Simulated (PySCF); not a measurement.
Caution: the highest occupied level lies above zero, so the state may not be bound. This singlet lies 0.37 eV below the relaxed triplet at the level B3LYP-D3(BJ)/def2-TZVPD (PySCF).

B3LYP has the VWN-RPA correlation part, as in Gaussian. 

Cartesian coordinates (Å):
```xyz
6

C      1.5758     0.2414    -0.0432
C      0.4573    -0.2509     0.0593
B     -0.8932    -0.9708     0.1598
O     -1.9925    -0.1813     0.4934
H      2.6179     0.4003    -0.1938
H     -1.7653     0.7613     0.6270
```
Charge -1, spin multiplicity 1.

### Question
What is the computed HOMO and total energy (PySCF 2.14.0 with B3LYP-D3(BJ)/def2-TZVPD)?

### Answer

```yaml
HOMO: 1.06 eV
total_energy: -177.5026 Ha
```
